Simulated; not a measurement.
Reactions of `C=C[Si](N)(O)Cl`.

Program: an electronic-structure code. Geometries: PBE0-D4/def2-TZVP. ΔE: electronic, gas phase. CCSD(T)/CBS adds triple-zeta CCSD(T) − MP2 to the extrapolated MP2 energy (def2 sets, frozen cores). This one scheme is used for every species, atoms too. Functionals use def2-TZVPP. No spin–orbit coupling; open shells (•) take unrestricted orbitals. Spin–orbit coupling would lower the free atoms: a little for C, Cl, O, Si. One conformer a species, not always the lowest.

```json
{"reaction": "`C=C[Si](N)(O)Cl` + H₂ → `C=C[SiH](N)Cl` + H₂O", "CCSD/CBS(def2) (kJ/mol)": "83", "r2SCAN-D4 (kJ/mol)": "94", "CCSD(T)/CBS(def2) (kJ/mol)": "85"}
{"reaction": "`C=C[Si](N)(O)Cl` + SiH₄ → `C=C[Si](N)(O)[SiH3]` + HCl", "CCSD/CBS(def2) (kJ/mol)": "123", "r2SCAN-D4 (kJ/mol)": "121", "CCSD(T)/CBS(def2) (kJ/mol)": "121"}
{"reaction": "`C=C[Si](N)(O)Cl` + H–F → `N[Si](O)(F)Cl` + `C=C`", "CCSD/CBS(def2) (kJ/mol)": "-151", "r2SCAN-D4 (kJ/mol)": "-152", "CCSD(T)/CBS(def2) (kJ/mol)": "-146"}
{"reaction": "`C=C[Si](N)(O)Cl` → `C=CCl` + `N[Si]O`", "CCSD/CBS(def2) (kJ/mol)": "311", "r2SCAN-D4 (kJ/mol)": "317", "CCSD(T)/CBS(def2) (kJ/mol)": "310"}
{"reaction": "`C=C[Si](N)(O)Cl` + NH₃ → `C=C[Si](N)(N)O` + HCl", "CCSD/CBS(def2) (kJ/mol)": "41", "r2SCAN-D4 (kJ/mol)": "46", "CCSD(T)/CBS(def2) (kJ/mol)": "42"}
{"reaction": "`C=C[Si](N)(O)Cl` + `O[SiH3]` → `C=C[Si](N)(Cl)O[SiH3]` + H₂O", "CCSD/CBS(def2) (kJ/mol)": "-26", "r2SCAN-D4 (kJ/mol)": "-20", "CCSD(T)/CBS(def2) (kJ/mol)": "-26"}
{"reaction": "`C=C[Si](N)(O)Cl` + CH₃OH → `C=C[Si](O)(Cl)OC` + NH₃", "CCSD/CBS(def2) (kJ/mol)": "-54", "r2SCAN-D4 (kJ/mol)": "-54", "CCSD(T)/CBS(def2) (kJ/mol)": "-54"}
{"reaction": "`C=C[Si](N)(O)Cl` + `FC(F)(F)S` → `C=CSC(F)(F)F` + `N[SiH](O)Cl`", "CCSD/CBS(def2) (kJ/mol)": "44", "r2SCAN-D4 (kJ/mol)": "36", "CCSD(T)/CBS(def2) (kJ/mol)": "42"}
{"reaction": "`C=C[Si](N)(O)Cl` + HCl → `N[Si](O)(Cl)Cl` + `C=C`", "CCSD/CBS(def2) (kJ/mol)": "-96", "r2SCAN-D4 (kJ/mol)": "-98", "CCSD(T)/CBS(def2) (kJ/mol)": "-95"}
{"reaction": "`C=C[Si](N)(O)Cl` → 2 C• + Cl• + 6 H• + N• + O• + Si•", "CCSD/CBS(def2) (kJ/mol)": "4672", "r2SCAN-D4 (kJ/mol)": "4745", "CCSD(T)/CBS(def2) (kJ/mol)": "4750"}
```

Largest T1 diagnostic: 0.014, for `N[Si]O`.

Wall-clock times of runs on species here (2 to 15 atoms): PBE0-D4/def2-TZVPP single point (22 runs), 0.05 to 8.5 s each on 2 to 4 threads, plus one NVIDIA H100 GPU for 5 of the runs; r2SCAN-D4/def2-TZVPP single point (22 runs), 0.2 to 13 s each on 2 to 4 threads, plus one NVIDIA H100 GPU for 5 of the runs; PBE0-D4/def2-TZVP relaxation (22 runs), 0.15 s to 2.7 min each on 2 to 4 threads, plus one NVIDIA H100 GPU for 7 of the runs; PBE0-D4/def2-TZVP vibrational analysis (15 runs), 0.15 s to 2.9 min each on 2 to 4 threads. They ran on various AMD EPYC and Intel Xeon processors (where recorded). Some hosts and some GPUs were shared, and the program was a development build.
